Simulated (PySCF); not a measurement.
Stationary points of IO₄⁻

These are results of PBE0/[I def2-SVPD with ECP28, O def2-SVPD], scalar-relativistic core potentials, density fitting, no spin–orbit coupling, PySCF, not measurements.

Relaxations began from a few typed shapes. The search is not exhaustive: other isomers or separated fragments can lie lower, and high-lying points may rest on an excited occupation.

Order these stationary points by electronic energy, lowest first, in kJ/mol from the lowest minimum.
A. singlet Td: I–O 1.821 Å (×4); O–I–O 109.5° (×6)
B. singlet D4h: I–O 1.862 Å (×4); O–I–O 90.0° (×4), O–I–O 180.0° (×2)

A (0.0), B (280.5).

Which of them are minima?

By energy in kJ/mol, 0.0: minimum; 280.5: saddle point, 1 imaginary mode.

Counting electrons, iodine keeps none of its valence electrons outside its bonds, so the VSEPR class is AX4 and the expected shape is tetrahedral (Td), as computed.

For the lowest minimum: the lowest empty level of this anion is unbound, so it and the gap depend on the basis.

Cost: of two timed runs behind this (inputs of 5 atoms), the shorter took 19 s of wall time and the longer 37 s, on 4 threads of Intel Xeon Platinum 8259CL (Skylake/Cascade Lake), where recorded. Some hosts were shared with other jobs.
